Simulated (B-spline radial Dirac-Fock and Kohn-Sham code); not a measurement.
# Pa²⁺ 4f7/2: cross section and angular parameters

System: the Pa²⁺ ion, configuration 1s2 2s2 2p6 3s2 3p6 3d10 4s2 4p6 4d10 4f14 5s2 5p6 5d10 5f2 6s2 6p6 6d1; threshold 380.0 eV (orbital energy of the model). These are calculated numbers from a radial B-spline solver; the model is Dirac-Hartree-Slater photoionisation with a Latter tail; cross sections with all multipoles, angular parameters from the dipole term and its interference with E2.

For linearly polarised light dσ/dΩ = σ/(4π) [1 + β P₂(cos θ) + (δ + γ cos²θ) sin θ cos φ], with θ from the polarisation vector and φ the angle between the beam and the projection of the electron momentum on the plane normal to the polarisation.

| hν (eV) | σ (kb) | β | γ | δ |
| --- | --- | --- | --- | --- |
| 461 | 1670 | 0.769 | 0.005 | 0.001 |
| 525 | 2340 | 0.369 | -0.013 | 0.001 |
| 530 | 2360 | 0.360 | -0.014 | 0.001 |
| 575 | 2340 | 0.334 | -0.022 | 0.002 |
| 600 | 2270 | 0.346 | -0.026 | 0.003 |
| 1110 | 749 | 0.804 | -0.020 | 0.036 |
| 1120 | 733 | 0.810 | -0.018 | 0.037 |
| 1130 | 717 | 0.815 | -0.017 | 0.037 |
| 1230 | 580 | 0.864 | 0.000 | 0.043 |
| 1260 | 545 | 0.876 | 0.005 | 0.045 |
| 1486.9 | ? | ? | ? | ? |
| 1620 | 274 | 0.982 | 0.087 | 0.064 |
| 1810 | 199 | 1.014 | 0.137 | 0.073 |
| 1980 | 152 | 1.033 | 0.185 | 0.081 |
| 2984.4 | 41.0 | 1.059 | 0.469 | 0.124 |
| 3590 | 21.9 | 1.043 | 0.626 | 0.149 |
| 4900 | 7.20 | 0.988 | 0.915 | 0.200 |
| 6690 | 2.23 | 0.908 | 1.216 | 0.269 |
| 8047.8 | 1.08 | 0.854 | 1.392 | 0.320 |
| 9420 | 0.577 | 0.806 | 1.537 | 0.370 |
| 12000 | 0.214 | 0.730 | 1.745 | 0.461 |

**Question.** Give the values at Al Kα (taken as 1486.9 eV).

**Answer.** σ = 349 kb, β = 0.951, γ = 0.054, δ = 0.057.
